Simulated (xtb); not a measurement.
xtb input (GFN2-xTB):

```bash
xtb mol.xyz --gfn 2 --sp --chrg -1 --uhf 1
```
mol.xyz:
```
2

Sn    -0.00000000    -0.00000000    -0.25264832
O      0.00000000     0.00000000     1.57905201
```

End of the output:

```
         :::::::::::::::::::::::::::::::::::::::::::::::::::::
         ::                     SUMMARY                     ::
         :::::::::::::::::::::::::::::::::::::::::::::::::::::
         :: total energy              -6.285384399352 Eh    ::
         :: gradient norm              0.058244722429 Eh/a0 ::
         :: HOMO-LUMO gap              0.000000000000 eV    ::
         ::.................................................::
         :: SCC energy                -6.290778123266 Eh    ::
         :: -> isotropic ES            0.227634266024 Eh    ::
         :: -> anisotropic ES          0.003588880920 Eh    ::
         :: -> anisotropic XC         -0.001302174364 Eh    ::
         :: -> dispersion             -0.000773776752 Eh    ::
         :: repulsion energy           0.005393723914 Eh    ::
         :: add. restraining           0.000000000000 Eh    ::
         :: total charge              -1.000000000000 e     ::
         :::::::::::::::::::::::::::::::::::::::::::::::::::::

           -------------------------------------------------
          |                Property Printout                |
           -------------------------------------------------

    * Orbital Energies and Occupations

         #    Occupation            Energy/Eh            Energy/eV
      -------------------------------------------------------------
         1        2.0000           -0.3868778             -10.5275
         2        2.0000           -0.2872517              -7.8165
         3        2.0000           -0.0968124              -2.6344
         4        2.0000           -0.0968124              -2.6344
         5        2.0000           -0.0803834              -2.1873
         6        0.5000            0.0603337               1.6418 (HOMO)
         7        0.5000            0.0603337               1.6418 (LUMO)
         8                          0.2410172               6.5584
         9                          0.2711498               7.3784
        10                          0.2711498               7.3784
        11                          0.3472234               9.4484
        12                          0.3472234               9.4484
        13                          0.5627993              15.3145
      -------------------------------------------------------------
                  HL-Gap            0.0000000 Eh            0.0000 eV
             Fermi-level            0.0251544 Eh            0.6845 eV

     #   Z          covCN         q      C6AA      α(0)
     1  50 Sn       0.777    -0.219   550.305    51.543
Note: The following floating-point exceptions are signalling: IEEE_DENORMAL
normal termination of xtb
     2   8 O        0.777    -0.781    31.066     7.470

 Mol. C6AA /au·bohr⁶  :        819.669892
 Mol. C8AA /au·bohr⁸  :      81689.355619
 Mol. α(0) /au        :         59.013448

Wiberg/Mayer (AO) data.
largest (>0.10) Wiberg bond orders for each atom

 ---------------------------------------------------------------------------
     #   Z sym  total        # sym  WBO       # sym  WBO       # sym  WBO
 ---------------------------------------------------------------------------
     1  50 Sn   1.757 --     2 O    1.757
     2   8 O    1.757 --     1 Sn   1.757
 ---------------------------------------------------------------------------

Topologies differ in total number of bonds
Writing topology from bond orders to xtbtopo.mol

molecular dipole:
                 x           y           z       tot (Debye)
 q only:        0.000       0.000      -2.225
   full:       -0.000       0.000      -2.206       5.606
molecular quadrupole (traceless):
                xx          xy          yy          xz          yz          zz
 q only:        3.501       0.000       3.501       0.000       0.000      -7.001
  q+dip:        3.964       0.000       3.964      -0.000       0.000      -7.929
   full:        4.854       0.000       4.854      -0.000       0.000      -9.708

           -------------------------------------------------
          | TOTAL ENERGY               -6.285384399352 Eh   |
          | GRADIENT NORM               0.058244722429 Eh/α |
          | HOMO-LUMO GAP               0.000000000000 eV   |
           -------------------------------------------------

------------------------------------------------------------------------
------------------------------------------------------------------------
 total:
 SCF:
```
